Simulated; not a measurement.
Reactions of C2H9NOSi (`CO[SiH](C)N`).

Program: an electronic-structure code. Geometries: PBE0-D4/def2-TZVP. ΔE: electronic, gas phase. CCSD(T)/CBS adds triple-zeta CCSD(T) − MP2 to the extrapolated MP2 energy (def2 sets, frozen cores). This one scheme is used for every species. Functionals use def2-TZVPP. Open shells (•) are unrestricted, without spin–orbit coupling. For Se outer-core shells are correlated without core-valence functions, which leaves a few kJ/mol of doubt a bond. Scalar relativity is left out up to krypton. Each species was taken in one conformer, which may not be the lowest.

| reaction | ωB97X-V (kcal/mol) | B2PLYP (kcal/mol) | MP2/CBS(def2) (kcal/mol) |
| --- | --- | --- | --- |
| `CO[SiH](C)N` + `CO[SiH](F)[SeH]` → `CO[SiH](F)[Se]C` + `CO[SiH2]N` | 12.7 | 12.2 | 12.2 |
| `CO[SiH](C)N` + H₂S → `CO[SiH](C)S` + NH₃ | -1.9 | -1.5 | -3.2 |
| `CO[SiH](C)N` + H₂ → `CO[SiH2]N` + CH₄ | -5.7 | -7.0 | -4.3 |
| `CO[SiH](C)N` + H–F → `CO[SiH](C)F` + NH₃ | -24.0 | -24.9 | -22.5 |
| `CO[SiH](C)N` → `CN(C)[SiH2]O` | 13.9 | 14.1 | 13.7 |
| `CO[SiH](C)N` + H₂ → `C[SiH2]N` + CH₃OH | 22.0 | 21.7 | 24.2 |
| `CO[SiH](C)N` → `CON` + `C[SiH]` | 145.6 | 144.4 | 155.2 |
| `CO[SiH](C)N` → `C[O]`• + `C[SiH]N`• | 119.5 | 117.5 | 132.8 |
| `CO[SiH](C)N` + `O[SiH3]` → `C[SiH](N)O[SiH3]` + CH₃OH | -5.0 | -4.9 | -5.1 |
| `CO[SiH](C)N` + HCl → `CO[SiH](C)Cl` + NH₃ | -12.7 | -12.4 | -13.6 |

Problem. Give the CCSD(T)/CBS values in the same order. (Best estimate.)

Solution. The calculation gave: 12.6, -2.3, -5.2, -23.1, 14.0, 22.6, 146.8, 123.9, -5.3, -12.7 kcal/mol.

Largest T1 diagnostic: 0.019, for `C[O]`•.

Wall times of runs on species here (2 to 14 atoms): PBE0-D4/def2-TZVPP single point (22 runs), 0.05 to 8 s each on 2 to 4 threads, plus one NVIDIA H100 GPU for 3 of the runs; PBE0-D4/def2-TZVP vibrational analysis (18 runs), 0.15 s to 4 min each on 2 to 4 threads. They ran on various AMD EPYC, Arm Neoverse and Intel Xeon processors (where recorded). Some hosts and some GPUs were shared, so the times are rough. The program was a development build.
